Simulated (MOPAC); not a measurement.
Input for MOPAC: PM6 on BClH2 (SMILES BCl), a point of a bond scan (R = 2.091 Å).

```
PM6 1SCF PRECISE CHARGE=0 THREADS=1
BClH2

B     -0.01674942 1    -0.39900588 1    -1.11834023 1
H     -1.06560248 1    -0.49000130 1    -1.66306445 1
H      1.01635248 1    -0.68323555 1    -1.62530308 1
Cl     0.01273792 1     0.30344350 1     0.85049642 1
```

Output:

```
*******************************************************************************
 **                                                                           **
 **                              MOPAC v23.2.5                                **
 **                                                                           **
 *******************************************************************************
 ** MOPAC's Digital Object Identifier: https://doi.org/10.5281/zenodo.6511958 **
 **                                                                           **
 ** Please cite the open-source release paper for use of this MOPAC version:  **
 ** J. E. Moussa and J. J. P. Stewart (2026)                                  **
 ** MOPAC: An open-source semiempirical molecular orbital program             **
 ** J. Open Source Softw., 11(119), 8025, https://doi.org/10.21105/joss.08025 **
 *******************************************************************************

                              PM6 CALCULATION RESULTS

 *******************************************************************************
 *  PM6        - The PM6 Hamiltonian to be used
 *
 *
 *
 *                 CHARGE ON SYSTEM = 0
 *
 *
 *
 *  PRECISE    - TIGHTER CRITERIA TO BE USED
 *  1SCF       - DO 1 SCF AND THEN STOP
 *  THREADS=1  - MULTI-THREADING NOT USED
 *  T=         - A TIME OF 172800.0 SECONDS REQUESTED
 *  DUMP=N     - RESTART FILE WRITTEN EVERY 7200.0 SECONDS REQUESTED
 *******************************************************************************
PM6 1SCF PRECISE CHARGE=0 THREADS=1
 BClH2

   ATOM   CHEMICAL          X               Y               Z
  NUMBER   SYMBOL      (ANGSTROMS)     (ANGSTROMS)     (ANGSTROMS)

     1       B         -0.01674942  *  -0.39900588  *  -1.11834023  *
     2       H         -1.06560248  *  -0.49000130  *  -1.66306445  *
     3       H          1.01635248  *  -0.68323555  *  -1.62530308  *
     4      Cl          0.01273792  *   0.30344350  *   0.85049642  *



          CARTESIAN COORDINATES

    NO.       ATOM           X           Y           Z

     1         B         -0.0167     -0.3990     -1.1183
     2         H         -1.0656     -0.4900     -1.6631
     3         H          1.0164     -0.6832     -1.6253
     4        Cl          0.0127      0.3034      0.8505

 General Reference for PM6:
 "Optimization of Parameters for Semiempirical Methods V: Modification of NDDO Approximations
 and Application to 70 Elements", J. J. P. Stewart, J. Mol. Mod., 13, 1173-1213 (2007)
 URL: https://link.springer.com/article/10.1007/s00894-007-0233-4

           Empirical Formula: H2 B Cl  =     4 atoms



      MOLECULAR POINT GROUP   :   C2v


      RHF CALCULATION, NO. OF DOUBLY OCCUPIED LEVELS = 6


 -------------------------------------------------------------------------------
 PM6 1SCF PRECISE CHARGE=0 THREADS=1
 BClH2



     1SCF WAS SPECIFIED, SO BFGS WAS NOT USED
     SCF FIELD WAS ACHIEVED


                              PM6 CALCULATION
                                                       MOPAC v23.2.5 Linux




          FINAL HEAT OF FORMATION =          6.28001 KCAL/MOL =      26.27557 KJ/MOL


          COSMO AREA              =         81.37 SQUARE ANGSTROMS
          COSMO VOLUME            =         63.53 CUBIC ANGSTROMS

          IONIZATION POTENTIAL    =         10.672453 EV
          HOMO LUMO ENERGIES (EV) =        -10.672 -0.766
          NO. OF FILLED LEVELS    =          6
          MOLECULAR WEIGHT        =         48.2788         POINT GROUP:  C2v

          MOLECULAR DIMENSIONS (Angstroms)

            Atom       Atom       Distance
           Cl     4    H     2     2.84787
            H     3   Cl     4     1.94519
            B     1    H     2     0.00000


          SCF CALCULATIONS        =          1





   ATOM   CHEMICAL          X               Y               Z
  NUMBER   SYMBOL      (ANGSTROMS)     (ANGSTROMS)     (ANGSTROMS)

     1       B         -0.01674942  *  -0.39900588  *  -1.11834023  *
     2       H         -1.06560248  *  -0.49000130  *  -1.66306445  *
     3       H          1.01635248  *  -0.68323555  *  -1.62530308  *
     4      Cl          0.01273792  *   0.30344350  *   0.85049642  *

                             CARTESIAN COORDINATES

   1    B       -0.016749420    -0.399005880    -1.118340230
   2    H       -1.065602480    -0.490001300    -1.663064450
   3    H        1.016352480    -0.683235550    -1.625303080
   4   Cl        0.012737920     0.303443500     0.850496420


           Empirical Formula: H2 B Cl  =     4 atoms



      MOLECULAR POINT GROUP   :   C2v


                  EIGENVALUES
 -26.05580 -17.70942 -13.01736 -12.48344 -11.03948 -10.67245  -0.76573  -0.14961
   3.43327   5.16887  92.21954  92.36251  92.43380  93.01276  93.01533


              NET ATOMIC CHARGES AND DIPOLE CONTRIBUTIONS

  ATOM NO.   TYPE          CHARGE      No. of ELECS.   s-Pop       p-Pop       d-Pop
    1          B           0.371906        2.6281     1.15671     1.47139
    2          H           0.020851        0.9791     0.97915
    3          H           0.020851        0.9791     0.97915
    4         Cl          -0.413608        7.4136     1.99679     5.41536     0.00146
 DIPOLE           X         Y         Z       TOTAL
 POINT-CHG.    -0.060    -1.433    -4.017     4.265
 HYBRID         0.010     0.242     0.678     0.720
 SUM           -0.050    -1.191    -3.339     3.546


          ATOMIC ORBITAL ELECTRON POPULATIONS

     Atom    s        px        py        pz      x^2-y^2     xz        z^2       yz        xy
    1  B   1.15671   0.88436   0.11419   0.47283
    2  H   0.97915
    3  H   0.97915
    4 Cl   1.99679   1.99593   1.89317   1.52626   0.00002   0.00038   0.00067   0.00034   0.00005

 **********************
 *                    *
 * JOB ENDED NORMALLY *
 *                    *
 **********************




 == MOPAC DONE ==
```

The run finished.

Cost: roughly 0.020 core-seconds.
